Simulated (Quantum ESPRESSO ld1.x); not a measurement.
Values are calculated unless marked as measured or tabulated.
Task: These are the eigenvalues of the occupied orbitals of an atom or ion with whole-number occupations (hartree). Level of theory: scalar-relativistic Kohn-Sham, LDA (Slater exchange, VWN5 correlation), spin-polarised, spherical densities, point nucleus (ld1.x of Quantum ESPRESSO 7.5).

orbital  eigenvalue
1s down    -5120.00
1s up      -5120.00
2s up      -986.699
2s down    -986.697
2p up      -795.432
2p down    -795.430
3s up      -256.132
3s down    -256.106
3p up      -204.007
3p down    -203.979
3d up      -164.179
3d down    -164.157
4s up      -69.2283
4s down    -69.2086
4p up      -52.2753
4p down    -52.2570
4d up      -37.1209
4d down    -37.1007
4f up      -21.6896
4f down    -21.6616
5s up      -17.2554
5s down    -17.1727
5p up      -11.8240
5p down    -11.7225
5d up      -6.64672
5d down    -6.53259
6s up      -3.83370
6s down    -3.73821
6p up      -2.48781
6p down    -2.41929
5f up      -1.90386
5f down    -1.79467

Which element is it, and in what charge state? The configuration may be excited. Open shells, if any, are filled with parallel spins first.

Result: Z = 99, einsteinium, charge +4: Es4+ in [Rn] 5f9. The list shows which subshells hold electrons but not how many an open one holds; the 1s level, -5120 hartree, gives Z - s = 101.2 by -(Z - s)^2/2, which with screening and relativity narrows Z to a few neighbours, and the depths of the outer levels then fix element, charge and occupations together.

Timing: the calculation behind this took 1.9 s of wall time on one thread (processor not recorded).
